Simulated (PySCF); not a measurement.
**Electron correlation in Pu(79+) (plutonium, charge +79)**

[Ne] 3s2 3p3, high-spin 4S determinant. Computed with PySCF 2.14 in an uncontracted even-tempered set (16 s from 29 bohr⁻², ratio 2.5; 13 p from 37 bohr⁻², ratio 2.5; 4 d from 140 bohr⁻², ratio 2.7; 4 f from 210 bohr⁻², ratio 2.7), with the spin-free X2C one-electron Hamiltonian (Gaussian nucleus). Frozen: 1s2; 13 electrons correlated; the 18 highest virtual orbitals of each spin left out.

```csv
level,correlation energy (mhartree)
CCSD,-603.71
(T),-0.25
CCSD(T),-603.96
```

Diagnostics: T1 = 6.8e-05, D1 = 0.0002, largest double amplitude 0.010.

Problem. Is a single reference adequate?

Solution. Yes, within this model without spin-orbit coupling: T1 lies below 0.03 and no double amplitude reaches 0.07.

At this charge the one-electron X2C treatment keeps the bare 1/r₁₂, with no two-electron picture change or Breit term. The effect here is smaller than on the frozen 1s shell; and a scalar Hamiltonian misses the large spin-orbit splitting of the p shells.

Spin-orbit coupling is strong in this species, so the high-spin LS determinant is a model state.
